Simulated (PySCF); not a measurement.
Isomers of C7H7FO2, one GFN2-xTB conformer each. Single-point energies are computed at PBE0/pcSseg-1 (PySCF, gas phase, no added dispersion term), electronic only.

```
                  SMILES  GFN2-xTB relative energy (kJ/mol)
C=C[C@@H]1OC(=O)C(C)=C1F                                0.0
         C=CCc1coc(F)c1O                               31.7
```

Conformers: `[CH2:1]=[CH:2][C@@H:3]1[O:4][C:5](=[O:6])[C:7]([CH3:8])=[C:9]1[F:10]` with C1–C2–C3–O4 -137°; `[CH2:1]=[CH:2][CH2:3][c:4]1[cH:5][o:6][c:7]([F:8])[c:9]1[OH:10]` with C1–C2–C3–C4 -119°, C2–C3–C4–C5 80°, C7–C9–O10–H 1°.

Problem. What does PBE0/pcSseg-1 give for the same structures?

Solution. 
```json
{"SMILES": "C=C[C@@H]1OC(=O)C(C)=C1F", "PBE0/pcSseg-1 E (Eh)": "-520.59343", "PBE0/pcSseg-1 (kJ/mol)": "0.0", "GFN2-xTB (kJ/mol)": "0.0", "point group": "C1"}
{"SMILES": "C=CCc1coc(F)c1O", "PBE0/pcSseg-1 E (Eh)": "-520.54908", "PBE0/pcSseg-1 (kJ/mol)": "116.4", "GFN2-xTB (kJ/mol)": "31.7", "point group": "C1"}
```

Both levels put the same isomer lowest. As drawn, the lower has a C=O bond and a C(=O)–O unit, which the higher lacks; the higher has an aromatic ring and an O–H bond, which the lower lacks.

Problem. Which frontier levels, dipoles and rotational constants go with these structures?

Solution. 
```
                  SMILES  HOMO (eV, PBE0/pcSseg-1)  LUMO (eV)  dipole (D)       A, B, C (MHz)
C=C[C@@H]1OC(=O)C(C)=C1F                     -7.99      -1.19        3.71   2112, 1108, 774.4
         C=CCc1coc(F)c1O                     -6.25       0.15        0.68  2794, 807.2, 675.2
```

Timing: of two timed runs behind this (PBE0/pcSseg-1 NMR shielding; inputs of 17 atoms), the shorter needed 36 s of wall time and the longer 76 s, on one thread (processor not recorded).
